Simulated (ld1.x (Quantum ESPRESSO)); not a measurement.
## Plane-wave convergence, TM potential for As (Z = 33)

- Element: As
- Generator: ld1.x (Quantum ESPRESSO) 7.5
- Type: norm-conserving Troullier–Martins (Kleinman–Bylander form)
- Functional: LDA (PZ)
- Relativity: fully relativistic
- Frozen core: [Ar] 3d10
- Valence charge: 5
- Reference configuration: 4s2 4p3
- Partial waves: 4s (bound): rc 1.40 bohr; 4p (bound): rc 1.60 bohr; 4d channel at 0.35 Ry: rc 1.25 bohr
- Local potential: the d channel
- Core correction: a·sin(br)/r model core, default radius (core density twice the valence density)

Open shells are filled in proportion to 2j + 1 (rel_dist='average').

The pseudo-atom Hamiltonian at the reference potential is diagonalised in spherical Bessel functions j_l(qr) that vanish at 20 bohr, with q² up to the cutoff. All-electron valence levels (Ry): 4s -1.0804, 4p1/2 -0.4070, 4p3/2 -0.3863.

Q: How do the lowest levels (Ry) of each channel move with the cutoff, and are there ghosts?

A:

```csv
cutoff (Ry),s #1,s #2,p1/2 #1,p1/2 #2,p3/2 #1,p3/2 #2,d3/2 #1,d5/2 #1,f #1,Σ f·Δε (mRy)
8,-1.0287,-0.0407,-0.3995,0.0284,-0.3799,0.0292,0.0631,0.0631,0.1138,123.8
15,-7.0121,-1.0335,-0.4038,0.0282,-0.3838,0.0291,0.0629,0.0629,0.1138,101.9
30,-44.4929,-1.0681,-0.4067,0.0280,-0.3858,0.0290,0.0627,0.0627,0.1138,25.9
45,-75.3705,-1.0790,-0.4069,0.0280,-0.3862,0.0290,0.0627,0.0627,0.1138,3.0
70,-96.6376,-1.0797,-11.5192,-0.4070,-11.6333,-0.3862,0.0626,0.0626,0.1138,1.5
100,-105.5650,-1.0803,-31.6069,-0.4070,-31.7985,-0.3863,0.0626,0.0626,0.1138,0.2
400,-111.3874,-1.0804,-52.7400,-0.4070,-53.0032,-0.3863,0.0626,0.0626,0.1138,0.0
```

Result: ghost states, extra bound levels that the all-electron valence spectrum of the same l lacks: s at -1515.5 eV, p3/2 at -721.1 eV, p1/2 at -717.6 eV (a true bound ghost makes a file unfit for plane-wave use); 10 mRy is reached at 40 Ry and 1 mRy at 80 Ry.

Its largest configuration-test error is -311 meV.

The run behind this took 2.8 s on one thread (processor not recorded).
